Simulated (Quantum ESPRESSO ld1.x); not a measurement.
Ac LXVIII, configuration [Ne] 3s1.5 3p6 3d4 4s0.5 (fractional occupations, a model configuration). Calculated with ld1.x of Quantum ESPRESSO 7.5: Dirac Kohn-Sham, HCTH/120, spin-unpolarised, spherical densities, point nucleus; open shells fill j = l - 1/2 first.

Spin-orbit splittings of the eigenvalues, e(l+1/2) - e(l-1/2), with zeta = 2 splitting/(2l+1) and mean radii in bohr:

\begin{tabular}{lrrrrr}
shell & occ. & splitting (eV) & zeta (eV) & <r> j=l-1/2 & <r> j=l+1/2 \\ \hline
2p & 6 & 3288 & 2192 & 0.04804 & 0.05768 \\
3p & 6 & 840.0 & 560.0 & 0.1382 & 0.1534 \\
3d & 4 & 182.1 & 72.85 & 0.1312 & 0.1357 \\
\end{tabular}

Time and hardware: the run behind this took 0.95 s on one thread (processor not recorded).
